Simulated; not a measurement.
## Energy profile

The step: CH₈Si₂ ([CH3][SiH2][SiH3]) + H₂O → Si₂H₆O ([OH][SiH2][SiH3]) + CH₄; bonds formed: Si1–O7, C2–H6; bonds broken: Si1–C2, H6–O7 (atoms numbered as in the saddle structure below).

Si1  (-0.855, -0.345, -0.265)
C2  (1.009, -1.147, 0.651)
H3  (-0.923, -1.626, -1.019)
H4  (-2.282, 0.142, -0.447)
Si5  (0.232, 1.442, -1.312)
H6  (-0.065, -0.480, 1.502)
O7  (-1.139, -0.234, 1.574)
H8  (1.720, -0.658, 1.336)
H9  (1.506, -1.143, -0.319)
H10  (0.901, -2.189, 0.964)
H11  (0.001, 2.668, -0.488)
H12  (1.704, 1.272, -1.461)
H13  (-0.361, 1.693, -2.655)
H14  (-1.448, 0.606, 1.939)
(Å)

Electronic energies by CCSD(T) at an estimated basis limit (MP2 extrapolated from triple and quadruple zeta, plus CCSD(T) − MP2 in triple zeta), on PBE0-D4/def2-TZVP structures; CH$_{10}$OSi$_{2}$, closed shell; no counterpoise correction. Basis: def2-TZVPP and def2-QZVPP; cores frozen in the correlated methods. Extrapolation: Hartree–Fock as exp(−7.88 √X), correlation as X^−2.97.

Task: Give the profile in eV, counted from the separated reactants. (Judge from chemistry; the value comes from the calculation.)

Result: Computed:
| point | eV |
| --- | --- |
| separated: CH$_{8}$Si$_{2}$ (linked as [CH3][SiH2][SiH3]; Si1, C2, H3, H4, Si5, H8, H9, H10, H11, H12, H13; singlet) + H$_{2}$O (H6, O7, H14; singlet) | 0.000 |
| start structure | -0.104 |
| saddle | 2.108 |
| end structure | -0.910 |
| separated: Si$_{2}$H$_{6}$O (linked as [OH][SiH2][SiH3]; Si1, H3, H4, Si5, O7, H11, H12, H13, H14; singlet) + CH$_{4}$ (C2, H6, H8, H9, H10; singlet) | -0.855 |

No T1 diagnostic of these runs exceeds 0.013.

For scale, one of the runs: CCSD(T)/def2-TZVPP, 286 basis functions, launched by `dft run in.yaml --threads 8 --pin off --events-out ev --progress --plain --max-ram 19148MiB`. Time: 99 s of wall clock on 8 CPU threads of an Arm Neoverse V1; the host was shared. Peak host memory: 8.3 GiB.
